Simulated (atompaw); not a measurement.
## Al (Z = 13) PAW (atompaw): all-electron and pseudo phase curves

Al (Z = 13), PAW, made with atompaw 4.2.0.5 (LDA (PW92), scalar-relativistic). Core [Ne], reference 3s1 3p2. Waves: 3s (bound): rc 2.55 bohr; 3s channel at 2.25 Ry: rc 1.55 bohr; 3p (bound): rc 2.55 bohr; 3p channel at 0.5 Ry: rc 2.55 bohr; 3d channel at -0.1 Ry: rc 2.50 bohr; 3d channel at 0.55 Ry: rc 2.55 bohr. Local part: troulliermartins scheme with l = 3 at 0 Ry, radius 2.25 bohr. Core correction: smooth core density matched at 2.05 bohr. Augmentation charge: besselshape compensation charge, radius 2.35 bohr; PAW radius 2.55 bohr; waves and projectors: custom rrkj gramschmidtortho.

The phase is arctan(r·u′/u) with u = r·R(r), unwrapped; energies in Ry, scanned from -3 to 5 Ry. A pole is an energy at which the radial function vanishes at the test radius. The pseudo phase is shifted by a multiple of π to meet the all-electron one at the reference energy, and phase errors are pseudo minus all-electron; the curves can meet again beyond the range given. Levels narrower than the energy grid can be missing from the lists of poles.

| channel | radius (bohr) | reference energy (Ry) | poles, all-electron | poles, pseudo | unbroken range about the reference energy with phases within 0.05 rad | phase error 1 Ry above the reference energy (rad) |
| --- | --- | --- | --- | --- | --- | --- |
| s | 2.55 | -0.64 | 0.71 | 0.71 | below 3.8 | -0.000 |
| p | 2.55 | -0.25 | 1.50 | 1.50 | below 3.6 | -0.000 |
| d | 2.55 | -0.10 | 2.26 | 2.30 | below 3.5 | +0.000 |

Phases in the d channel:

| E (Ry) | all-electron | pseudo |
| --- | --- | --- |
| -3.00 | 1.349 | 1.349 |
| -2.52 | 1.329 | 1.330 |
| -2.04 | 1.304 | 1.305 |
| -1.56 | 1.271 | 1.271 |
| -1.08 | 1.220 | 1.221 |
| -0.60 | 1.138 | 1.138 |
| -0.12 | 0.974 | 0.974 |
| 0.36 | 0.522 | 0.522 |
| 0.84 | -0.617 | -0.617 |
| 1.32 | -1.244 | -1.242 |
| 1.80 | -1.460 | -1.458 |
| 2.28 | -1.574 | -1.568 |
| 2.76 | -1.659 | -1.645 |
| 3.24 | -1.744 | -1.713 |
| 3.72 | -1.863 | -1.787 |
| 4.20 | -2.107 | -1.886 |
| 4.68 | -2.910 | -2.044 |

The atompaw run behind this took 1.3 s on one thread (processor not recorded).
